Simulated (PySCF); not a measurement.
# Spin–spin coupling constants

Geometry:
```tsv
atom	x (Å)	y (Å)	z (Å)
Ni1	0.039	-0.030	-0.135
C2	-0.150	0.299	1.763
N3	-0.268	0.499	2.908
C4	1.783	-0.177	-0.443
O5	2.917	-0.268	-0.624
C6	-0.698	1.366	-0.949
O7	-1.190	2.275	-1.457
C8	-0.853	-1.533	-0.453
O9	-1.447	-2.501	-0.637
```

Total charge -1.

Indirect spin–spin couplings were computed at PBE/pcJ-1 (pcSseg-1 on Ni) (PySCF 2.14.0 with density-fitted response routines) on a PBE0-D3(BJ)/def2-SVP structure, for the isolated molecule, without vibrational or relativistic corrections. Couplings are averaged over pairs made equivalent by symmetry, fast rotation or ring inversion, so a value needn't be that of the named pair in this geometry, while other rotamers aren't included; one pair stands for each set, and the list holds those of at least 1.5 Hz over up to four bonds.

Isotopes: 13C, 17O, 15N. Couplings to quadrupolar nuclei such as 17O and 33S are rarely resolved in practice.

| pair | bonds | J (Hz) |
| --- | --- | --- |
| C2, N3 | 1 | ? |
| C4, O5 | 1 | ? |
| C2, C4 | 2 | -3.1 |
| C4, C6 | 2 | 3.0 |

Question: Estimate the withheld couplings, with signs.

Answer: 
- 1J(C2,N3) = -4.7 Hz (bond length 1.168 Å)
- 1J(C4,O5) = 32.0 Hz (bond length 1.151 Å)

Cost: the PBE/pcJ-1 Ni:pcSseg-1 indirect spin-spin coupling run behind this (9 atoms in its input) took 83 s (wall time) on one thread of Arm Neoverse V1, with a peak memory of 1.1 GiB. The host was shared with other jobs, which can slow a run.
